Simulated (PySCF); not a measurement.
# A series of derivatives of C1=C[CH2][GeH2][CH2]1

Parent skeleton `[CH:1]1=[CH:2][CH2:3][GeH2:4][CH2:5]1`; one hydrogen on atom 1 is replaced by X. Hydrogens on one atom are averaged.

All values are calculated (PySCF): GIAO PBE0/pcSseg-1 shieldings, PBE0-D3(BJ)/def2-SVP geometry. Equivalent nuclei averaged, no relativistic terms, in vacuum, one computed conformer.

Referencing at the same level of theory: TMS for ¹³C (σref 184.41) and ¹H (σref 31.27); ⁷³Ge (σref 1330.28) vs GeMe4.

Parent (X = H): C1 140.6, C2 140.6, C3 16.2, Ge4 -124.2, C5 16.2, H(C2) 6.09, H(C3) 1.72, H(Ge4) 4.29, H(C5) 1.72 ppm. Effects are Δδ = δ(X) − δ(H), positive for deshielding.

Task: Give Δδ (ppm) for X = cBu, OiPr, BCl2, CH2SiH3, B(OH)2, B(OMe)2, F, propynyl.

Result: 
```tsv
X	SMILES	C1	C2	C3	Ge4	C5	H(C2)	H(C3)	H(Ge4)	H(C5)
cBu	C1=C(C2CCC2)[CH2][GeH2][CH2]1	+16.2	-9.5	+0.5	+11.6	-0.2	-0.47	+0.07	+0.08	-0.25
OiPr	CC(C)OC1=C[CH2][GeH2][CH2]1	+24.7	-42.0	-2.9	-4.4	+1.2	-1.60	+0.12	-0.01	+0.06
BCl2	ClB(Cl)C1=C[CH2][GeH2][CH2]1	+10.6	+32.4	+5.3	+13.6	+2.6	+1.64	+0.36	+0.17	+0.32
CH2SiH3	[SiH3]CC1=C[CH2][GeH2][CH2]1	+8.6	-6.7	+1.4	+12.2	+2.5	-0.35	+0.10	+0.08	-0.06
B(OH)2	OB(O)C1=C[CH2][GeH2][CH2]1	+4.8	+17.8	+3.3	+7.6	+1.8	+1.09	+0.14	+0.03	+0.19
B(OMe)2	COB(OC)C1=C[CH2][GeH2][CH2]1	+6.9	+11.2	+3.2	-0.1	+3.6	+0.33	+0.15	-0.03	+0.18
F	FC1=C[CH2][GeH2][CH2]1	+31.9	-28.9	-5.0	+2.7	-2.9	-0.69	+0.04	+0.11	+0.07
propynyl	CC#CC1=C[CH2][GeH2][CH2]1	-6.9	+6.7	+1.2	+6.8	+4.2	+0.19	+0.14	+0.05	+0.04
```

Task: Which position responds most, and to which substituents?

Result: C2: from -42.0 ppm with OiPr to +32.4 ppm with BCl2.

Run times: 9 timed runs behind this (PBE0/pcSseg-1 NMR shielding; inputs of 13 to 23 atoms) took 14 to 80 s of wall time each (median 47 s), on one thread of various Arm Neoverse processors. The hosts were shared with other jobs.
